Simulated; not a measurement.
Reactions of C$_{2}$H$_{10}$AlBSi (`B[SiH2][CH2][AlH][CH3]`).

Program: an electronic-structure code. Geometries: PBE0-D4/def2-TZVP. ΔE: electronic, gas phase. CBS: MP2 limit from def2 TZ/QZ plus the TZ coupled-cluster correction, frozen cores. This one scheme is used for every species. Elements past krypton have def2 core potentials. For Br, I outer-core shells are correlated without core-valence functions, which leaves a few kJ/mol of doubt a bond. Scalar relativity is left out up to krypton. Each species was taken in one conformer, which may not be the lowest. Close contacts that the SMILES don't draw, and that count in the energies: Cl···B 2.10 Å in `B[SiH2][SiH2][SiH2]Cl`.

| reaction | MP2/CBS(def2) (kcal/mol) | CCSD(T)/CBS(def2) (kcal/mol) |
| --- | --- | --- |
| `B[SiH2][CH2][AlH][CH3]` + `BO` → `B[O][AlH][CH3]` + `B[SiH2]C` | -31.2 | -31.2 |
| `B[SiH2][CH2][AlH][CH3]` + HBr → `[CH3][AlH][Br]` + `B[SiH2]C` | -39.4 | -38.7 |
| `B[SiH2][CH2][AlH][CH3]` + `CS[SiH3]` → `B[SiH2]CS[SiH3]` + `[CH3][AlH][CH3]` | 4.7 | 4.5 |
| `B[SiH2][CH2][AlH][CH3]` + `[NH2][AlH2]` → `[CH3][AlH][NH][AlH2]` + `B[SiH2]C` | -21.0 | -21.0 |
| `B[SiH2][CH2][AlH][CH3]` + `O[SiH](F)F` → `[CH3][AlH][O][SiH](F)F` + `B[SiH2]C` | -38.2 | -38.4 |
| `B[SiH2][CH2][AlH][CH3]` + H–F → `B[SiH2]F` + `[CH3][AlH][CH3]` | -26.4 | -27.0 |
| `B[SiH2][CH2][AlH][CH3]` + `OBF` → `B[SiH2]OBF` + `[CH3][AlH][CH3]` | -17.0 | -17.3 |
| `B[SiH2][CH2][AlH][CH3]` + `[SiH3][SiH2]Cl` → `B[SiH2][SiH2][SiH2]Cl` + `[CH3][AlH][CH3]` | -6.4 | -5.9 |
| `B[SiH2][CH2][AlH][CH3]` + H₂S → `B[SiH2]CS` + `[CH3][AlH2]` | 18.5 | 18.2 |
| `B[SiH2][CH2][AlH][CH3]` + HI → `[CH3][AlH][I]` + `B[SiH2]C` | -38.2 | -36.7 |

Largest T1 diagnostic: 0.014, for `BO`.

Wall-clock times of runs on species here (2 to 15 atoms): PBE0-D4/def2-TZVP relaxation (24 runs), 0.6 s to 1.7 min each; PBE0-D4/def2-TZVP vibrational analysis (22 runs), 1.2 s to 4.8 min each. They ran on 2 to 4 threads of various AMD EPYC, Arm Neoverse and Intel Xeon processors (where recorded). Some hosts were shared with other jobs. The program was a development build.
